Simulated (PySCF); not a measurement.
Someone meant to run R2SCAN/6-31G run with PySCF on C2H6N, doublet, geometry from GFN2-xTB.

Here is a job for PySCF.
```python
from pyscf import gto, scf, dft

mol = gto.M(
    atom='''
C     1.21038693   -0.06406637   -0.15447247
N    -0.03444764    0.29146863   -0.69345432
C    -1.17764586    0.09419832    0.09441112
H     1.69188543   -0.78651789   -0.82594247
H     1.19386470   -0.25179221    0.30356216
H     1.86282087    0.81854994   -0.16149219
H    -0.98869500   -0.34877932    1.08415297
H    -1.88247399   -0.53875757   -0.45942133
H    -1.68933161    1.05710944    0.22084392
''',
    basis='6-31g',
    spin=1,
    verbose=4,
)

mf = dft.UKS(mol)
mf.xc = 'r2scan'
mf.kernel()
```

Output, abridged:

```
PySCF version 2.14.0

[INPUT] verbose = 4
[INPUT] num. atoms = 9
[INPUT] num. electrons = 25
[INPUT] charge = 0
[INPUT] spin (= nelec alpha-beta = 2S) = 1
[INPUT] symmetry False subgroup None
[INPUT] Mole.unit = angstrom
[INPUT] Symbol           X                Y                Z      unit          X                Y                Z       unit  Magmom
[INPUT]  1 C      1.210386930000  -0.064066370000  -0.154472470000 AA    2.287299802453  -0.121067893095  -0.291910662085 Bohr   0.0
[INPUT]  2 N     -0.034447640000   0.291468630000  -0.693454320000 AA   -0.065096605238   0.550795884602  -1.310438744697 Bohr   0.0
[INPUT]  3 C     -1.177645860000   0.094198320000   0.094411120000 AA   -2.225428147128   0.178009026194   0.178411159913 Bohr   0.0
[INPUT]  4 H      1.691885430000  -0.786517890000  -0.825942470000 AA    3.197200096842  -1.486303404171  -1.560805062947 Bohr   0.0
[INPUT]  5 H      1.193864700000  -0.251792210000   0.303562160000 AA    2.256077312786  -0.475818317199   0.573649344181 Bohr   0.0
[INPUT]  6 H      1.862820870000   0.818549940000  -0.161492190000 AA    3.520221263424   1.546835205879  -0.305176010356 Bohr   0.0
[INPUT]  7 H     -0.988695000000  -0.348779320000   1.084152970000 AA   -1.868362770727  -0.659097392712   2.048752190434 Bohr   0.0
[INPUT]  8 H     -1.882473990000  -0.538757570000  -0.459421330000 AA   -3.557360277717  -1.018104254836  -0.868180489483 Bohr   0.0
[INPUT]  9 H     -1.689331610000   1.057109440000   0.220843920000 AA   -3.192374076471   1.997647325292   0.417334525075 Bohr   0.0

nuclear repulsion = 81.7513053862344
number of shells = 27
number of NR pGTOs = 90
number of NR cGTOs = 39
basis = 6-31g
ecp = {}

******** <class 'pyscf.dft.uks.UKS'> ********
method = UKS
initial guess = minao
damping factor = 0
level_shift factor = 0
DIIS = <class 'pyscf.scf.diis.CDIIS'>
diis_start_cycle = 1
diis_space = 8
diis_damp = 0
SCF conv_tol = 1e-09
SCF conv_tol_grad = None
SCF max_cycles = 50
direct_scf = True
direct_scf_tol = 1e-13
number electrons alpha = 13  beta = 12
XC library pyscf.dft.libxc version 7.1.2
    S. Lehtola, C. Steigemann, M. J. T. Oliveira, and M. A. L. Marques,  SoftwareX 7, 1–5 (2018)
XC functionals = r2scan
    J. W. Furness, A. D. Kaplan, J. Ning, J. P. Perdew, and J. Sun,  J. Phys. Chem. Lett. 11, 8208–8215 (2020)
    J. W. Furness, A. D. Kaplan, J. Ning, J. P. Perdew, and J. Sun,  J. Phys. Chem. Lett. 11, 9248–9248 (2020)
    J. W. Furness, A. D. Kaplan, J. Ning, J. P. Perdew, and J. Sun,  J. Phys. Chem. Lett. 11, 8208–8215 (2020)
    J. W. Furness, A. D. Kaplan, J. Ning, J. P. Perdew, and J. Sun,  J. Phys. Chem. Lett. 11, 9248–9248 (2020)
radial grids:
    Treutler-Ahlrichs [JCP 102, 346 (1995); DOI:10.1063/1.469408] (M4) radial grids

becke partition: Becke, JCP 88, 2547 (1988); DOI:10.1063/1.454033
pruning grids: <function nwchem_prune>
grids dens level: 3
symmetrized grids: False
atomic radii adjust function: <function treutler_atomic_radii_adjust>
small_rho_cutoff = 0
Set gradient conv threshold to 3.16228e-05
tot grids = 100992
init E= -134.06202465316

cycle= 1 E= -133.297574638858  delta_E= 0.764  |g|= 0.407  |ddm|= 2.29
cycle= 2 E= -133.283286909623  delta_E= 0.0143  |g|= 0.438  |ddm|= 1.11
cycle= 3 E= -133.394581081493  delta_E= -0.111  |g|= 0.0158  |ddm|= 0.601
cycle= 4 E= -133.394748549903  delta_E= -0.000167  |g|= 0.00897  |ddm|= 0.048
cycle= 5 E= -133.394791007001  delta_E= -4.25e-05  |g|= 0.00388  |ddm|= 0.0145
cycle= 6 E= -133.39480121051  delta_E= -1.02e-05  |g|= 0.000695  |ddm|= 0.00551
cycle= 7 E= -133.394801726104  delta_E= -5.16e-07  |g|= 0.00022  |ddm|= 0.00183
cycle= 8 E= -133.3948017543  delta_E= -2.82e-08  |g|= 0.000163  |ddm|= 0.000704
cycle= 9 E= -133.394801767831  delta_E= -1.35e-08  |g|= 3.26e-05  |ddm|= 0.000241
cycle= 10 E= -133.394801768773  delta_E= -9.42e-10  |g|= 6.01e-06  |ddm|= 7.43e-05
Extra cycle  E= -133.394801768815  delta_E= -4.22e-11  |g|= 3.49e-06  |ddm|= 1.69e-05
converged SCF energy = -133.394801768815  <S^2> = 0.75493316  2S+1 = 2.0049271
```

**Question.** Diagnose this run.

**Answer.** Atom 5 was placed far too close to atom 1. The run ends without an error, but with the wrong result: -133.39480 Eh against -134.37300 Eh for the correct input (613.8 kcal/mol). Sign: nuclear repulsion 81.75 Eh in place of 77.49 Eh. <S^2> gives no warning: it is 0.755 in both runs. Mend: move it back to a bonding distance.
```diff
-H     1.19386470   -0.25179221    0.30356216
+H     1.17367087   -0.48123491    0.86338227
```
